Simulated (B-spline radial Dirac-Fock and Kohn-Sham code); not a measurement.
# Relativistic shifts of the levels of Np⁵⁺

System: neptunium as Np⁵⁺, 1s2 2s2 2p6 3s2 3p6 3d10 4s2 4p6 4d10 4f14 5s2 5p6 5d10 5f2 6s2 6p6.

Both columns are ΔSCF binding energies of the configuration average from a radial atomic solver: non-relativistic Hartree-Fock with a point nucleus, and Dirac-Fock with a finite nucleus and the Coulomb interaction alone, averaged over the two j levels with weights 2j+1.

```csv
shell,Hartree-Fock (eV),Dirac-Fock (eV),shift (eV),shift (%)
1s,103405.8,119494.9,+16089.12,+15.56
2s,18162.2,22606.6,+4444.45,+24.47
2p,17553.6,19082.9,+1529.25,+8.71
3s,4696.4,5839.0,+1142.61,+24.33
3p,4399.0,4835.4,+436.42,+9.92
3d,3849.1,3815.8,-33.28,-0.86
4s,1272.6,1581.6,+309.06,+24.29
4p,1133.8,1244.8,+111.08,+9.80
4d,876.5,861.5,-14.97,-1.71
4f,518.4,476.2,-42.21,-8.14
5s,338.1,411.3,+73.27,+21.67
5p,281.3,302.5,+21.17,+7.52
5d,180.1,172.0,-8.19,-4.55
5f,71.83,62.67,-9.16,-12.75
6s,96.35,111.7,+15.36,+15.94
6p,76.38,79.71,+3.33,+4.36
```

Relativity binds 1s, 2s, 2p, 3s, 3p, 4s, 4p, 5s, 5p, 6s, 6p more strongly, among those listed most of all 2s in relative terms, and 3d, 4d, 4f, 5d, 5f more weakly, because the contracted s and p shells screen the nucleus better.

Values without a named source are computed, but for edge energies of neutral atoms, which are taken from tables.
